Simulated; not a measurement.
Reactions of H₆NO₂ScSi (`[NH2][Sc]([OH])[O][SiH3]`).

Gas-phase electronic energies from the program, PBE0-D4/def2-TZVP geometries. CCSD(T)/CBS adds triple-zeta CCSD(T) − MP2 to the extrapolated MP2 energy (def2 sets, frozen cores). This one scheme is used for every species. For Ge, Sc, Se outer-core shells are correlated without core-valence functions, which leaves a few kJ/mol of doubt a bond. Scalar relativity is left out up to krypton. One conformer a species, not always the lowest.

(1) Order these by ΔE at CCSD(T)/CBS, lowest first. (Best estimate.)
A. `[NH2][Sc]([OH])[O][SiH3]` + `C[SiH](O)O[SiH3]` → `[NH2][Sc]([O][SiH3])[O][SiH3]` + `C[SiH](O)O`
B. `[NH2][Sc]([OH])[O][SiH3]` + `O[SiH](F)[SeH]` → `F[SiH]([SeH])O[SiH3]` + `[NH2][Sc]([OH])[OH]`
C. `[NH2][Sc]([OH])[O][SiH3]` + `N[SiH3]` → `[SiH3]N[SiH3]` + `[NH2][Sc]([OH])[OH]`
D. `[NH2][Sc]([OH])[O][SiH3]` + `[SiH3][SiH2][SiH3]` → `[SiH3][SiH2][SiH2][SiH3]` + `[NH2][Sc]([OH])[OH]`
E. `[NH2][Sc]([OH])[O][SiH3]` + `[CH3][GeH]([OH])[F]` → `[CH3][Sc]([NH2])[O][SiH3]` + `[OH][GeH]([OH])[F]`

Largest T1 diagnostic: 0.016, for `[NH2][Sc]([OH])[OH]`.

## Answers

(1) A (-8.7 kJ/mol), B (+12.9 kJ/mol), C (+59.0 kJ/mol), D (+104.8 kJ/mol), E (+150.9 kJ/mol).

Wall times of runs on species here: PBE0-D4/def2-TZVP vibrational analysis (13 runs), 15 s to 3.4 min each. They ran on 2 to 4 threads of various AMD EPYC, Arm Neoverse and Intel Xeon processors (where recorded), plus one NVIDIA H100 GPU for 3 of the runs. Some shared hosts and GPUs; development build.
